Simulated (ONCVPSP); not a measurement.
# LDA (Perdew-Zunger) ONCV dataset for plutonium, scalar-relativistic all-electron reference.

Input for ONCVPSP 4.0.1:

```
# ATOM AND REFERENCE CONFIGURATION
# atsym  z   nc   nv     iexc    psfile
  Pu 94.00   13    4        3      upf
#
#   n    l    f
    1    0    2.00
    2    0    2.00
    2    1    6.00
    3    0    2.00
    3    1    6.00
    3    2   10.00
    4    0    2.00
    4    1    6.00
    4    2   10.00
    4    3   14.00
    5    0    2.00
    5    1    6.00
    5    2   10.00
    5    3    6.00
    6    0    2.00
    6    1    6.00
    7    0    1.00
#
# PSEUDOPOTENTIAL AND OPTIMIZATION
# lmax
    3
#
#   l,   rc,      ep,       ncon, nbas, qcut
    0    1.80    0.00    4    9    6.50
    1    2.70    0.00    3    8    4.50
    2    2.75    0.02    4    8    3.00
    3    1.15    0.00    4    8   10.40
#
# LOCAL POTENTIAL
# lloc, lpopt,  rc(5),   dvloc0
    3    5    1.15    0.00
#
# VANDERBILT-KLEINMAN-BYLANDER PROJECTORs
# l, nproj, debl
    0    2    3.70
    1    2    3.50
    2    2    1.40
    3    0    1.80
#
# MODEL CORE CHARGE
# icmod, fcfact, rcfact
    0    0.00    0.00
#
# LOG DERIVATIVE ANALYSIS
# epsh1, epsh2, depsh
   -4.00    5.00    0.02
#
# OUTPUT GRID
# rlmax, drl
    6.00    0.01
#
# TEST CONFIGURATIONS
# ncnf
    4
# nvcnf
#   n    l    f
    4
    5    3    6.00
    6    0    2.00
    6    1    6.00
    7    0    2.00
#
    4
    5    3    6.00
    6    0    2.00
    6    1    6.00
    7    0    0.00
#
    4
    5    3    5.00
    6    0    2.00
    6    1    6.00
    7    0    0.00
#
    4
    5    3    6.00
    6    0    1.00
    6    1    6.00
    7    0    2.00
#
```

Command:

```bash
oncvpsp.x < Pu.dat > Pu.out
```

Resulting log (shortened: citation, most of the input echo, consistency checks and plot data are left out):

```
ONCVPSP  (Optimized Norm-Conservinng Vanderbilt PSeudopotential)
scalar-relativistic version 4.0.1

#   n    l    f        energy (Ha)
    1    0    2.00    -4.4954131E+03
    2    0    2.00    -8.4765307E+02
    2    1    6.00    -6.9846475E+02
    3    0    2.00    -2.1561279E+02
    3    1    6.00    -1.7445296E+02
    3    2   10.00    -1.4004037E+02
    4    0    2.00    -5.5724986E+01
    4    1    6.00    -4.2299881E+01
    4    2   10.00    -2.9244927E+01
    4    3   14.00    -1.5545043E+01
    5    0    2.00    -1.2630413E+01
    5    1    6.00    -8.4214728E+00
    5    2   10.00    -4.1233155E+00
    5    3    6.00    -3.0639497E-01
    6    0    2.00    -2.0407160E+00
    6    1    6.00    -1.0589315E+00
    7    0    1.00    -3.3903992E-01

Reference configufation results
  iterations    28
  all-electron total energy (Ha)   -2.95562202D+04

Begin loop to  construct optimized pseudo wave functions
and semi-local pseudopoentials for all angular momenta

Calculating optimized projector #   1

 for l=   0

    Fraction of norm inside rc  0.818671
    Optimizing pswf for qcut=   6.49 a_B^-1,  ecut=  21.07 Ha
    Residual kinetic energy error=  8.58D-06 Ha
 ERROR pspot:  first pseudo wave function has node,          program will stop
 ERROR pspot: try changing psp parameters for this l
```

The run stopped because the optimised pseudo-wave of the first projector has a node, so the radial equation cannot be inverted for a potential.

The run took about 0.29 s on one core of a shared server CPU.
